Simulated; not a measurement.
Species: Es I. Configuration: [Rn] 5f12 7s1 (not the ground configuration).

All-electron calculation, scalar-relativistic Kohn-Sham, LDA (Slater exchange, Perdew-Wang correlation), spin-unpolarised, spherical densities, finite nucleus; Fermi nuclear charge, rms radius 5.85 fm (estimated from 0.836 A^(1/3) + 0.57 fm). Program: a radial shooting solver on a logarithmic mesh with Libxc functionals.

Energy parts (eV):
total: -919152.94
kinetic: 1116527.01
electron-nucleus: -2360686.05
Hartree: 339272.27
exchange-correlation: -14266.18

Orbitals (lengths in bohr, moments of r in powers of bohr; r(max) is where P^2 peaks):
orbital  occ.  eigenvalue (eV)   <1/r>    r(max)
1s          2        -138882.5   140.7  0.007072
2s          2        -26725.01   33.23   0.04300
2p          6        -21593.55   26.55   0.03757
3s          2        -6898.261   12.16    0.1224
3p          6        -5497.537   10.31    0.1270
3d         10        -4413.763   9.473    0.1041
4s          2        -1824.867   5.330    0.2714
4p          6        -1368.563   4.591    0.2937
4d         10        -956.1267   4.143    0.2962
4f         14        -535.9994   3.805    0.2534
5s          2        -413.5012   2.467    0.5528
5p          6        -267.0958   2.098    0.6185
5d         10        -126.5901   1.758    0.6908
5f         12          -0.5013   1.128    0.8522
6s          2         -54.1606   1.032     1.165
6p          6         -21.4622  0.7752     1.432
7s          1          -3.2675  0.2994     3.392

The highest occupied level is 5f at -0.501 eV. The electron density at the nucleus is 1.25e+07 e/bohr^3 (large components only). The density falls to 0.001 e/bohr^3 at r = 4.70 bohr. Summed over all electrons, <r^2> = 83.03 bohr^2, which gives a Langevin (diamagnetic) susceptibility term of -65.8 x 10^-6 cm^3/mol.

Timing: the run behind this took 0.68 s (wall time) on one thread (processor not recorded).
